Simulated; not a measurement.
`BCC=C=NC` + H₂ → `C=C=NC` + `BC`  (hydrogenolysis of a C–C bond)

Calculated with an electronic-structure code (gas phase, PBE0-D4/def2-TZVP geometries, no zero-point term in ΔE). CCSD(T)/CBS is the MP2 limit (def2-TZVPP, def2-QZVPP) plus CCSD(T) − MP2 in def2-TZVPP, frozen cores. This one scheme is used for every species. Functionals use def2-TZVPP. One conformer a species, not always the lowest.

`BCC=C=NC`:

Cartesian coordinates in Å:
```
B -2.407 -1.518 0.849
C -1.506 -0.373 0.318
C -0.059 -0.373 0.713
C 0.921 -0.085 -0.105
N 1.828 0.085 -0.895
C 2.432 1.381 -1.136
H -3.500 -1.668 0.384
H -2.069 -2.200 1.774
H -1.633 -0.207 -0.755
H -2.031 0.496 0.774
H 0.207 -0.657 1.727
H 1.987 2.180 -0.535
H 3.499 1.315 -0.917
H 2.331 1.623 -2.195
```

H₂:

Cartesian coordinates in Å:
```
H 0.118 -0.331 -0.126
H -0.118 0.331 0.126
```

`C=C=NC`:

```xyz
9

C    -0.175   -1.808    0.789
C     0.230   -0.599    0.498
N     0.663    0.511    0.283
C     0.089    1.437   -0.669
H    -0.893   -1.968    1.583
H     0.210   -2.659    0.244
H    -0.184    2.354   -0.143
H    -0.791    1.034   -1.180
H     0.850    1.698   -1.406
```

`BC`:

Z-matrix (Å, degrees):
```
C
B 1 1.548
H 1 1.091 2 115.2
H 1 1.105 2 103.3 3 -114.8
H 1 1.091 2 115.2 3 130.4
H 2 1.199 1 120.9 3 -157.0
H 2 1.199 1 120.9 3 26.7
```

| level | ΔE (kJ/mol) |
| --- | --- |
| PBE-D4 | -63.2 |
| PBE0 | -72.2 |
| SCS-MP2/def2-TZVPP | -66.5 |
| CCSD(T)/def2-TZVPP | -66.7 |
| MP2/def2-QZVPP | -61.6 |
| HF/CBS(def2) | -89.0 |
| MP2/CBS(def2) | -61.2 |
| CCSD/CBS(def2) | -70.3 |

Q: What does CCSD(T)/CBS give? (Estimate.)

A: Computed: -65.5 kJ/mol. The listed levels differ from it by 2.3, -6.7, -1.0, -1.2, 3.9, -23.5, 4.3, -4.8 kJ/mol.

Largest T1 diagnostic among the species: 0.014.

The D4 term adds +9.1 kJ/mol with B3LYP and +5.2 kJ/mol with PBE0; it sums over pairs of atoms, weighted by their polarisabilities, and B3LYP, whose exchange is more repulsive, gets the larger term. In def2-TZVPP, CCSD(T) changes the Hartree–Fock value by +22.6 kJ/mol (the triples alone add +4.8 kJ/mol) and MP2 changes it by +26.9 kJ/mol. From PBE to PBE0 (25 % exact exchange), in def2-TZVPP and without D4, ΔE moves by −3.2 kJ/mol.

B3LYP here is the variant with VWN-RPA as its local correlation; programs differ in this.

CCSD(T)/CBS has its own doubt, a few kJ/mol and more with outer-core shells, so smaller differences from it don't rank the levels.

Wall-clock times of runs on species here (2 to 14 atoms): PBE0-D4/def2-TZVPP single point (4 runs), 0.05 to 3.1 s each on 2 to 4 threads; PBE-D4/def2-TZVPP single point (4 runs), 0.1 to 2.8 s each on 2 to 4 threads; CCSD(T)/def2-QZVPP single point (2 runs), 0.15 to 6.5 s each on 2 threads, plus one NVIDIA H100 GPU for one of the runs; MP2/def2-QZVPP single point (2 runs), 15 to 32 s each on 2 to 4 threads; CCSD(T)/def2-TZVPP single point (4 runs), 0.1 s to 15 min each on 2 to 4 threads; PBE0-D4/def2-TZVP vibrational analysis (3 runs), 0.15 to 80 s each on 2 threads. The processor was Arm Neoverse V2 (where recorded). Some hosts and some GPUs were shared with other jobs. The program was a development build.
